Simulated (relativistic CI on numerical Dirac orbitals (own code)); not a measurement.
Energy levels of Rf LXXXVI

Method of calculation: Dirac-Coulomb-Breit CI, KLI orbitals optimised for each configuration, model QED (radiative potential, 1s self-energy scaled to tabulated hydrogen-like ionisation energies), unscaled Slater integrals (own radial code, finite nucleus).

Configuration list (outside the closed core [Ne]): 3s2.3p6.3d, 3s2.3p5.3d2, 3s.3p6.3d2, 3s2.3p6.4s, 3s2.3p6.4p, 3s2.3p6.4d, 3s2.3p5.3d.4s, 3s2.3p6.4f, 3s2.3p5.3d.4p, 3s2.3p5.3d.4d, 3s2.3p5.3d.4f, 3s.3p6.3d.4s, 3s2.3p6.5s, 3s2.3p6.5p, 3s.3p6.3d.4p, 3s2.3p6.5d, 3s2.3p6.5f, 3p6.3d2.4p, 3s2.3p6.5g, 3s.3p6.3d.4d, 3p6.3d3, 3p5.3d4, 3p5.3d3.4s, 3p6.3d2.4s, 3p5.3d2.4s2, 3p6.3d2.4d, 3p5.3d3.4d, 3p5.3d2.4s.4d. Double excitations out of closed p, d and f shells are left out; levels of such configurations are missing from the list, as are those of other unlisted configurations, and high levels can miss mixing partners. These lack a partner that the ground configuration has and come out too high: 3s2.3p5.3d.4p, 3s2.3p5.3d.4f.

The lowest level is 3s2.3p6.3d 2D_3/2, with 100 % of that term; Hund's rules for 3s2.3p6.3d give 2D with J = 3/2, in agreement.

```csv
No.,Configuration,Term,J,E (10³ cm⁻¹),%,Next component (%),Lifetime (s),jj configuration (%)
1,3s2.3p6.3d,2D,3/2,0.0,100,,,3d3/2 (100)
2,3s2.3p6.3d,2D,5/2,3013.8,100,,3.49e-09,3d5/2 (100)
3,3s2.3p5.3d2,4D°,3/2,3229.1,33,27 4F°,1.26e-10,3p3/2^3 3d3/2^2 (100)
4,3s2.3p5.3d2,4D°,1/2,3294.9,74,23 2P°,1.77e-11,3p3/2^3 3d3/2^2 (99)
5,3s2.3p5.3d2,4F°,5/2,3315.2,31,24 2D°,3.50e-11,3p3/2^3 3d3/2^2 (100)
6,3s2.3p5.3d2,2G°,7/2,3322.8,36,28 2F°,1.97e-04,3p3/2^3 3d3/2^2 (100)
7,3s2.3p5.3d2,2P°,3/2,3653.4,37,18 4P°,7.28e-11,3p3/2^3 3d3/2^2 (100)
8,3s2.3p5.3d2,4D°,5/2,6159.5,48,23 2F°,9.56e-10,3p3/2^3 3d3/2 3d5/2 (100)
9,3s2.3p5.3d2,4G°,9/2,6194.6,69,21 2G°,2.46e-09,3p3/2^3 3d3/2 3d5/2 (100)
10,3s2.3p5.3d2,4F°,7/2,6251.1,49,23 4D°,3.50e-11,3p3/2^3 3d3/2 3d5/2 (100)
11,3s2.3p5.3d2,4D°,3/2,6312.7,49,32 2D°,8.94e-12,3p3/2^3 3d3/2 3d5/2 (99)
12,3s2.3p5.3d2,2H°,11/2,6320.7,77,23 4G°,6.23e-06,3p3/2^3 3d3/2 3d5/2 (100)
13,3s2.3p5.3d2,4P°,5/2,6326.5,40,29 2F°,2.65e-11,3p3/2^3 3d3/2 3d5/2 (100)
14,3s2.3p5.3d2,2G°,7/2,6350.8,42,30 2F°,1.72e-10,3p3/2^3 3d3/2 3d5/2 (100)
15,3s2.3p5.3d2,2S°,1/2,6450.9,37,28 4P°,1.66e-10,3p3/2^3 3d3/2 3d5/2 (100)
16,3s2.3p5.3d2,2G°,7/2,6497.4,35,35 2F°,7.09e-11,3p3/2^3 3d3/2 3d5/2 (100)
17,3s2.3p5.3d2,4D°,5/2,6523.3,51,38 2D°,6.18e-11,3p3/2^3 3d3/2 3d5/2 (100)
18,3s2.3p5.3d2,2G°,9/2,6549.3,66,21 2H°,1.10e-07,3p3/2^3 3d3/2 3d5/2 (100)
19,3s2.3p5.3d2,4S°,3/2,6578.0,39,28 2D°,6.65e-11,3p3/2^3 3d3/2 3d5/2 (100)
20,3s2.3p5.3d2,2D°,3/2,6807.2,48,22 4F°,1.83e-13,3p3/2^3 3d3/2 3d5/2 (100)
21,3s2.3p5.3d2,2F°,5/2,6866.6,80,12 2D°,1.64e-13,3p3/2^3 3d3/2 3d5/2 (99)
22,3s2.3p5.3d2,2P°,1/2,6937.0,74,21 4D°,1.55e-13,3p3/2^3 3d3/2 3d5/2 (99)
23,3s2.3p5.3d2,4G°,11/2,9190.3,77,23 2H°,1.85e-09,3p3/2^3 3d5/2^2 (100)
24,3s2.3p5.3d2,2D°,5/2,9309.2,53,19 2F°,9.29e-11,3p3/2^3 3d5/2^2 (100)
25,3s2.3p5.3d2,4F°,9/2,9327.9,53,41 2G°,1.75e-09,3p3/2^3 3d5/2^2 (100)
26,3s2.3p5.3d2,2F°,7/2,9380.9,51,41 4D°,1.51e-12,3p3/2^3 3d5/2^2 (100)
27,3s2.3p5.3d2,2P°,1/2,9480.1,60,26 2S°,2.01e-10,3p3/2^3 3d5/2^2 (100)
28,3s2.3p5.3d2,2F°,7/2,9649.0,48,32 4D°,4.97e-13,3p3/2^3 3d5/2^2 (99)
29,3s2.3p5.3d2,2P°,3/2,9776.5,50,27 2D°,4.56e-12,3p3/2^3 3d5/2^2 (100)
30,3s2.3p5.3d2,2D°,5/2,9902.7,59,16 2F°,1.38e-13,3p3/2^3 3d5/2^2 (99)
31,3s2.3p5.3d2,2P°,3/2,9923.0,62,13 2D°,1.79e-13,3p3/2^3 3d5/2^2 (99)
32,3s2.3p5.3d2,4G°,5/2,18722.3,49,39 2F°,5.78e-14,3p1/2 3p3/2^4 3d3/2^2 (100)
33,3s2.3p5.3d2,2P°,1/2,19289.8,53,34 4D°,1.78e-14,3p1/2 3p3/2^4 3d3/2^2 (100)
34,3s2.3p5.3d2,2D°,3/2,19326.2,48,28 4F°,8.87e-15,3p1/2 3p3/2^4 3d3/2^2 (100)
35,3s2.3p5.3d2,4G°,7/2,21646.9,50,22 2G°,3.51e-12,3p1/2 3p3/2^4 3d3/2 3d5/2 (100)
36,3s2.3p5.3d2,2D°,5/2,21678.0,25,23 4F°,3.81e-13,3p1/2 3p3/2^4 3d3/2 3d5/2 (100)
37,3s2.3p5.3d2,4D°,3/2,21756.5,40,26 2D°,1.03e-12,3p1/2 3p3/2^4 3d3/2 3d5/2 (100)
38,3s2.3p5.3d2,4P°,1/2,21800.5,49,28 4D°,1.52e-11,3p1/2 3p3/2^4 3d3/2 3d5/2 (100)
39,3s2.3p5.3d2,2H°,9/2,21814.2,56,31 2G°,1.52e-11,3p1/2 3p3/2^4 3d3/2 3d5/2 (100)
40,3s.3p6.3d2,4F,3/2,21846.3,71,25 2D,8.33e-15,3s 3d3/2^2 (100)
41,3s.3p6.3d2,4F,5/2,21974.0,35,33 2F,8.16e-15,3s 3d3/2^2 (100)
42,3s2.3p5.3d2,2D°,5/2,22173.5,32,26 4D°,1.38e-14,3p1/2 3p3/2^4 3d3/2 3d5/2 (100)
43,3s2.3p5.3d2,2F°,7/2,22223.6,53,29 2G°,1.45e-14,3p1/2 3p3/2^4 3d3/2 3d5/2 (100)
44,3s.3p6.3d2,4P,1/2,22248.2,46,36 2S,8.23e-15,3s 3d3/2^2 (100)
45,3s2.3p5.3d2,2P°,3/2,22305.2,39,22 4D°,1.35e-14,3p1/2 3p3/2^4 3d3/2 3d5/2 (100)
```

Energies count from the lowest computed level; ° marks odd parity; lifetimes are radiative, by E1, M1, E2, M2, E3 decay to levels of this space only. Filled j subshells are mostly left out of the jj labels.

The mean weight of the leading LS term, summed over parents, in these 45 levels is 53 %, and that of the leading jj configuration (from the same eigenvectors) 100 %, so jj coupling describes them better and the LS labels are nominal.

At this charge energies of transitions that change n are usually good to better than 1 %, and those within a shell (Δn = 0) to a few per cent.

LS names give the leading component of a level, which can be under half, so a name can repeat, a term be missing and a line seem to break the LS rules.

Cost: the calculation behind this took 3.2 s of wall time on one thread of Intel Xeon Platinum 8375C (Ice Lake). The host was shared with other jobs.
